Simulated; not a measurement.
Trial structure: [Cl5Si2]+ (intended: bonds 5 Cl–Si, 1 Si–Si), flat 2D drawing taken as the geometry.

```xyz
7

Cl    -2.2011     1.7791     0.0000
Si    -1.1739     0.0000     0.0000
Cl    -2.2011    -1.7791     0.0000
Si     0.8804     0.0000     0.0000
Cl     2.9348     0.0000     0.0000
Cl     0.8804    -2.0544     0.0000
Cl     0.8804     2.0544     0.0000
```
Charge +1, spin multiplicity 1.

Calculation: PBE0/def2-TZVP, restricted as run.

After 8 energy evaluations the energy has fallen by 34.8 kcal/mol and the intended bonds are there. The end point (C2v): saddle of order 1 or more (122i, 24i cm⁻¹; values under 40i may be noise). The lowest imaginary mode moves mainly Cl7, Cl6, Cl5, Si2. The symmetry of the start probably held the run here.
Pushed off the saddle, the structure relaxes by a further 51.0 kcal/mol and now the bonds are those of the previous point (now against before: Si–Si 2.39 against 2.56 Å; Cl–Si 1.97/2.00 against 1.99/2.02/2.04 Å; sorted bond angles differing by up to 58°). The end point (Cs): very flat minimum (lowest mode 6 cm⁻¹; its symmetry is not resolved).

Final geometry:
```xyz
7

Cl    -2.2385     1.6673    -0.6381
Si    -1.2351     0.0000    -0.3183
Cl    -2.2385    -1.6673    -0.6381
Si     1.0700     0.0000     0.3111
Cl     1.9773     0.0000    -1.4757
Cl     1.3323    -1.6791     1.3586
Cl     1.3323     1.6791     1.3586
```

Bonds are judged by distance (1.2 times the sum of covalent radii, 1.32 for bridging hydrogen, 1.5 where pieces are held stiffly; atoms across a flat four-ring of two O, N, S or halogen bridges, and doubly bridged s-block atoms, are not joined).
